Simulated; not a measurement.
## Molecular dynamics of CH₉BN₂

Input:

```yaml
crystal:
  periodic: [false, false, false]
  atoms:
    - { symbol: B, position_ang: [-0.118041, 0.424006, -0.076714] }
    - { symbol: H, position_ang: [-0.141637, -0.185226, 1.292588] }
    - { symbol: C, position_ang: [1.301316, -0.008706, -0.658432] }
    - { symbol: H, position_ang: [1.341102, -1.078901, -0.89822] }
    - { symbol: H, position_ang: [1.50882, 0.540628, -1.588241] }
    - { symbol: H, position_ang: [2.126889, 0.192166, 0.036237] }
    - { symbol: "N", position_ang: [-1.323376, 0.118338, -0.833083] }
    - { symbol: H, position_ang: [-1.350072, -0.799161, -1.264033] }
    - { symbol: H, position_ang: [-2.22341, 0.30733, -0.405167] }
    - { symbol: "N", position_ang: [-0.116807, 1.873796, 0.597727] }
    - { symbol: H, position_ang: [-0.988213, 2.394873, 0.562385] }
    - { symbol: H, position_ang: [0.680222, 2.473042, 0.403393] }
    - { symbol: H, position_ang: [-0.081693, 0.855815, 1.408164] }
basis:
  gaussian: { orbitals: "6-31G*" }
hamiltonian:
  xc: b3lyp
md:
  timestep: 0.5
  n_steps: 200
  ensemble: nve
  temperature: 100.0
  initial_velocities: maxwell_boltzmann
  seed: 3291
```

Run as:

```bash
$ dft run input.yaml --threads 1 --pin off --max-ram 2048MiB --backend cpu --events-out ev --progress --plain --runs-dir out
```

It starts at the highest image of a converged band. Of that band: The profile has 2 maxima (images 2, 4) with wells between them (image 3): this band takes more than one step, which may be the mechanism or a detour left from its start path. Neighbouring images differ by up to 2.3 eV, so the band resolves the path poorly. A vibrational analysis at the climbing image gives one clearly imaginary mode, 1592i cm⁻¹: a first-order saddle point.

Output, in part (one step line in 7, the closing report, with atoms numbered from 0):

```
md step     0: t =     0.00 fs  T =   100.0 K  F+E_penalty+E_count = -4839.70487644 eV  E_kin = 0.142186 eV  conserved = -4839.56269044 eV  (25 SCF iters)
md step     7: t =     3.50 fs  T =    58.5 K  F+E_penalty+E_count = -4839.64520809 eV  E_kin = 0.083158 eV  conserved = -4839.56205055 eV  (22 SCF iters)
md step    14: t =     7.00 fs  T =    22.9 K  F+E_penalty+E_count = -4839.59394222 eV  E_kin = 0.032501 eV  conserved = -4839.56144166 eV  (23 SCF iters)
md step    21: t =    10.50 fs  T =    70.3 K  F+E_penalty+E_count = -4839.66207223 eV  E_kin = 0.099999 eV  conserved = -4839.56207357 eV  (25 SCF iters)
md step    28: t =    14.00 fs  T =   169.7 K  F+E_penalty+E_count = -4839.80339627 eV  E_kin = 0.241340 eV  conserved = -4839.56205620 eV  (24 SCF iters)
md step    35: t =    17.50 fs  T =   433.9 K  F+E_penalty+E_count = -4840.17847725 eV  E_kin = 0.616934 eV  conserved = -4839.56154364 eV  (25 SCF iters)
md step    42: t =    21.00 fs  T =   921.0 K  F+E_penalty+E_count = -4840.87165886 eV  E_kin = 1.309504 eV  conserved = -4839.56215503 eV  (24 SCF iters)
md step    49: t =    24.50 fs  T =  1304.9 K  F+E_penalty+E_count = -4841.41814575 eV  E_kin = 1.855362 eV  conserved = -4839.56278408 eV  (25 SCF iters)
md step    56: t =    28.00 fs  T =  1483.4 K  F+E_penalty+E_count = -4841.67205272 eV  E_kin = 2.109170 eV  conserved = -4839.56288297 eV  (24 SCF iters)
md step    63: t =    31.50 fs  T =  1553.2 K  F+E_penalty+E_count = -4841.77102893 eV  E_kin = 2.208494 eV  conserved = -4839.56253519 eV  (23 SCF iters)
md step    70: t =    35.00 fs  T =  1518.6 K  F+E_penalty+E_count = -4841.72119206 eV  E_kin = 2.159203 eV  conserved = -4839.56198874 eV  (25 SCF iters)
md step    77: t =    38.50 fs  T =  1447.9 K  F+E_penalty+E_count = -4841.62121229 eV  E_kin = 2.058680 eV  conserved = -4839.56253261 eV  (29 SCF iters)
md step    84: t =    42.00 fs  T =  1355.2 K  F+E_penalty+E_count = -4841.48955785 eV  E_kin = 1.926859 eV  conserved = -4839.56269903 eV  (25 SCF iters)
md step    91: t =    45.50 fs  T =  1277.5 K  F+E_penalty+E_count = -4841.37842133 eV  E_kin = 1.816454 eV  conserved = -4839.56196748 eV  (24 SCF iters)
md step    98: t =    49.00 fs  T =  1278.9 K  F+E_penalty+E_count = -4841.38005669 eV  E_kin = 1.818392 eV  conserved = -4839.56166461 eV  (25 SCF iters)
md step   105: t =    52.50 fs  T =  1370.4 K  F+E_penalty+E_count = -4841.51066257 eV  E_kin = 1.948478 eV  conserved = -4839.56218499 eV  (24 SCF iters)
md step   112: t =    56.00 fs  T =  1468.9 K  F+E_penalty+E_count = -4841.65117394 eV  E_kin = 2.088569 eV  conserved = -4839.56260476 eV  (24 SCF iters)
md step   119: t =    59.50 fs  T =  1469.7 K  F+E_penalty+E_count = -4841.65181226 eV  E_kin = 2.089640 eV  conserved = -4839.56217233 eV  (24 SCF iters)
md step   126: t =    63.00 fs  T =  1409.6 K  F+E_penalty+E_count = -4841.56584998 eV  E_kin = 2.004282 eV  conserved = -4839.56156790 eV  (24 SCF iters)
md step   133: t =    66.50 fs  T =  1407.5 K  F+E_penalty+E_count = -4841.56352903 eV  E_kin = 2.001246 eV  conserved = -4839.56228339 eV  (25 SCF iters)
md step   140: t =    70.00 fs  T =  1392.7 K  F+E_penalty+E_count = -4841.54271397 eV  E_kin = 1.980193 eV  conserved = -4839.56252057 eV  (24 SCF iters)
md step   147: t =    73.50 fs  T =  1375.3 K  F+E_penalty+E_count = -4841.51731552 eV  E_kin = 1.955421 eV  conserved = -4839.56189451 eV  (25 SCF iters)
md step   154: t =    77.00 fs  T =  1391.2 K  F+E_penalty+E_count = -4841.53986383 eV  E_kin = 1.978161 eV  conserved = -4839.56170279 eV  (24 SCF iters)
md step   161: t =    80.50 fs  T =  1429.4 K  F+E_penalty+E_count = -4841.59461014 eV  E_kin = 2.032354 eV  conserved = -4839.56225570 eV  (24 SCF iters)
md step   168: t =    84.00 fs  T =  1496.1 K  F+E_penalty+E_count = -4841.69002629 eV  E_kin = 2.127221 eV  conserved = -4839.56280521 eV  (24 SCF iters)
md step   175: t =    87.50 fs  T =  1479.1 K  F+E_penalty+E_count = -4841.66539765 eV  E_kin = 2.103080 eV  conserved = -4839.56231724 eV  (24 SCF iters)
md step   182: t =    91.00 fs  T =  1409.0 K  F+E_penalty+E_count = -4841.56544249 eV  E_kin = 2.003403 eV  conserved = -4839.56203991 eV  (24 SCF iters)
md step   189: t =    94.50 fs  T =  1363.3 K  F+E_penalty+E_count = -4841.50107946 eV  E_kin = 1.938435 eV  conserved = -4839.56264398 eV  (24 SCF iters)
md step   196: t =    98.00 fs  T =  1282.8 K  F+E_penalty+E_count = -4841.38666095 eV  E_kin = 1.824026 eV  conserved = -4839.56263517 eV  (25 SCF iters)
md step   200: t =   100.00 fs  T =  1241.3 K  F+E_penalty+E_count = -4841.32641096 eV  E_kin = 1.764934 eV  conserved = -4839.56147671 eV  (26 SCF iters)
Total energy: -4841.32668993 eV, -177.9154742858 hartree
Atom 0 at    -0.064397     0.896935    -0.513741 Å, force    -1.472118    -1.520175     0.672506 eV/Å
Atom 1 at    -0.894445    -6.962036     7.558015 Å, force    -0.432052    -0.320831    -0.519672 eV/Å
Atom 2 at     1.319682     0.139219    -0.698497 Å, force     0.004939     0.461404     0.617533 eV/Å
Atom 3 at     1.243943    -0.806439    -1.255272 Å, force     0.230034     0.113623     0.406275 eV/Å
Atom 4 at     1.984126     0.821514    -1.226669 Å, force     0.174738     0.058563    -0.648676 eV/Å
Atom 5 at     1.862811     0.074432     0.268940 Å, force    -0.378153    -0.622899    -0.242682 eV/Å
Atom 6 at    -1.337462     0.192632    -0.750414 Å, force    -0.104489     0.216605     0.091622 eV/Å
Atom 7 at    -1.473512    -0.757062    -0.364843 Å, force     0.290916     0.718403    -0.738753 eV/Å
Atom 8 at    -2.253181     0.680226    -0.836509 Å, force     1.079004    -0.378304     0.497542 eV/Å
Atom 9 at    -0.098638     2.233381     0.029653 Å, force     0.812430     0.586860    -1.823205 eV/Å
Atom 10 at    -0.770081     2.769036    -0.523129 Å, force    -0.465518     0.236957     0.619004 eV/Å
Atom 11 at     0.797983     2.669140    -0.224882 Å, force    -0.171785     0.128968     0.548830 eV/Å
Atom 12 at    -0.476508    -6.651761     8.060741 Å, force     0.432053     0.320827     0.519676 eV/Å
Dipole moment:    -0.121501     0.094460    -0.160269 e Å
```

The run went to its last step. The conserved energy stayed within 0.11 meV per atom of its start (net change 0.093 meV per atom), so the integration is sound. The kinetic energy rose, since the run started high on the potential surface and went downhill. It ends in pieces (CH7BN2 + H2), so much of that is their flight and rotation, not heat. A run of 0.1 ps of so small a system gives no equilibrium averages. The orbitals stay closed-shell, which can raise the energy where a bond breaks towards radicals; this wasn't checked here.

Between its relaxed ends the band would form B1–N10, H2–H13 and break B1–H2, N10–H13. These pairs go: B1–N10 1.60 → 1.44 Å, H2–H13 1.05 → 0.72 Å, B1–H2 1.50 → 11.30 Å, N10–H13 1.30 → 11.98 Å. In the last frame they stand as after the step (other bonds may differ from the relaxed reactants and products). It ends as CH7BN2 + H2. Pairs count as bonded within 1.25 times the sum of covalent radii (0.12 Å more for H–H).

Last frame:

```xyz
13
Properties=species:S:1:pos:R:3
B -0.064 0.897 -0.514
H -0.894 -6.962 7.558
C 1.320 0.139 -0.699
H 1.244 -0.806 -1.255
H 1.984 0.822 -1.227
H 1.863 0.074 0.269
N -1.337 0.193 -0.750
H -1.474 -0.757 -0.365
H -2.253 0.680 -0.837
N -0.099 2.233 0.030
H -0.770 2.769 -0.523
H 0.798 2.669 -0.225
H -0.476 -6.652 8.061
```

Run time: 5.6 min on 1 thread of Intel(R) Xeon(R) 6975P-C (Granite Rapids), with other jobs on the host, peak memory 0.17 GiB.
